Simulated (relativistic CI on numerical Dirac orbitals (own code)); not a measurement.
# Hyperfine structure of Pa16+, mass number 231

Calculated at this level of theory: Dirac-Coulomb-Breit CI, separate exchange-only KLI orbitals for each configuration, QED by a radiative potential, unscaled Slater integrals (own radial code, finite nucleus).

CI space (outside the closed core [Kr] 4d10): 4f¹⁴5s²5p⁶5d⁷, 4f¹⁴5s²5p⁶5d⁶5f, 4f¹⁴5s²5p⁵5d⁸, 4f¹⁴5s²5p⁶5d⁶6s, 4f¹⁴5s²5p⁴5d⁹, 4f¹⁴5s²5p⁶5d⁶5g, 4f¹⁴5s²5p⁶5d⁶6p, 4f¹⁴5s²5p⁶5d⁵6s², 4f¹⁴5s5p⁶5d⁸, 4f¹⁴5s²5p⁶5d⁵5f6s, 4f¹⁴5s²5p⁶5d⁶6d, 4f¹⁴5s²5p⁶5d⁵6p², 4f¹⁴5p⁶5d⁹, 4f¹⁴5s²5p⁶5d⁶7s, 4f¹⁴5s5p⁵5d⁹, 4f¹³5s²5p⁶5d⁸. Levels of other configurations are missing.

Nuclear spin I = 3/2, μ = 1.99 μN, Q = -1.72 b (tables of Stone and Pyykkö). The electronic factors are computed for point nuclear moments, without core polarisation or the Bohr-Weisskopf and QED corrections.

```tsv
Level	E (cm⁻¹)	A (MHz)	B (MHz)
4f¹⁴5s²5p⁶5d⁷ ⁴F9/2	0.0	5001	-2690
4f¹⁴5s²5p⁶5d⁷ ⁴F7/2	61425.0	5657	-4940
4f¹⁴5s²5p⁶5d⁷ ⁴P5/2	78771.3	1727	10800
4f¹⁴5s²5p⁶5d⁷ ⁴P1/2	82246.5	-3924	
4f¹⁴5s²5p⁶5d⁷ ²H11/2	91726.1	7485	24300
4f¹⁴5s²5p⁶5d⁷ ²G7/2	98007.3	8402	4360
4f¹⁴5s²5p⁶5d⁷ ²F5/2	106518.8	8476	-2130
4f¹⁴5s²5p⁶5d⁷ ²D3/2	131522.2	11900	12000
```

Levels with J = 0, under 50 % of one LS term, or S terms without an open s electron are left out. Small factors come from cancelling terms and can be off by tens of per cent or more.

At this charge energies of transitions that change n are usually good to better than 1 %, and those within a shell (Δn = 0) to a few per cent. Terms inside the open d or f shell come out 10 to 20 % too wide with unscaled integrals.

Task: Give the hyperfine levels of 4f¹⁴5s²5p⁶5d⁷ ⁴F9/2 relative to its centre of gravity.

Result: With K = F(F + 1) − I(I + 1) − J(J + 1), E = AK/2 + B[¾K(K + 1) − I(I + 1)J(J + 1)]/[2I(2I − 1)J(2J − 1)]: F = 3: -42490, F = 4: -20690, F = 5: 4871, F = 6: 33090 MHz.

LS names give the leading component of a level, which can be under half, so a name can repeat, a term be missing and a line seem to break the LS rules.

The run behind this took 2.7 s of wall time on one thread (processor not recorded).
